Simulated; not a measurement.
Species: the californium ion Cf5+. Configuration: [Rn] 5f7.

Calculated with a radial shooting solver on a logarithmic mesh with Libxc functionals: scalar-relativistic Kohn-Sham, LB94 model potential, spin-polarised, spherical densities, finite nucleus; open shells are filled with parallel spins first (spin-orbit coupling, left out, can overturn this in heavy ions); Fermi nuclear charge, rms radius 5.84 fm (estimated from 0.836 A^(1/3) + 0.57 fm).

Energy parts (hartree):
kinetic: 39879.1094
electron-nucleus: -84192.8967
Hartree: 11932.5560
(The LB94 potential has no energy functional, so no total or exchange-correlation energy is given.)

Orbitals (lengths in bohr, moments of r in powers of bohr):
| orbital | occ. | eigenvalue (hartree) | <r^2> |
|---|---|---|---|
| 1s down | 1 | -4996.685 | 0.0002173 |
| 1s up | 1 | -4996.685 | 0.0002173 |
| 2s down | 1 | -960.7327 | 0.003217 |
| 2s up | 1 | -960.7310 | 0.003217 |
| 2p down | 3 | -780.0751 | 0.002981 |
| 2p up | 3 | -780.0737 | 0.002981 |
| 3s up | 1 | -249.7661 | 0.02063 |
| 3s down | 1 | -249.7556 | 0.02063 |
| 3p up | 3 | -200.3662 | 0.02270 |
| 3p down | 3 | -200.3525 | 0.02270 |
| 3d up | 5 | -161.4904 | 0.01901 |
| 3d down | 5 | -161.4815 | 0.01901 |
| 4s up | 1 | -68.02944 | 0.09416 |
| 4s down | 1 | -67.99867 | 0.09422 |
| 4p up | 3 | -51.98259 | 0.1117 |
| 4p down | 3 | -51.96219 | 0.1118 |
| 4d up | 5 | -37.20458 | 0.1208 |
| 4d down | 5 | -37.18714 | 0.1209 |
| 4f up | 7 | -22.06773 | 0.1151 |
| 4f down | 7 | -22.04400 | 0.1152 |
| 5s up | 1 | -17.62575 | 0.3853 |
| 5s down | 1 | -17.61997 | 0.3838 |
| 5p up | 3 | -12.46392 | 0.4956 |
| 5p down | 3 | -12.43262 | 0.4923 |
| 5d up | 5 | -7.44522 | 0.6659 |
| 5d down | 5 | -7.38254 | 0.6584 |
| 6s up | 1 | -4.66675 | 1.724 |
| 6s down | 1 | -4.53366 | 1.736 |
| 6p up | 3 | -3.32240 | 2.512 |
| 6p down | 3 | -3.20696 | 2.572 |
| 5f up | 7 | -2.81807 | 1.268 |
| 5f down | 0 | -2.71457 | 1.261 |

The highest occupied level is 5f up at -76.684 eV. The density falls to 0.001 e/bohr^3 at r = 3.09 bohr.

Time and hardware: the calculation behind this took 0.41 s on one thread (processor not recorded).
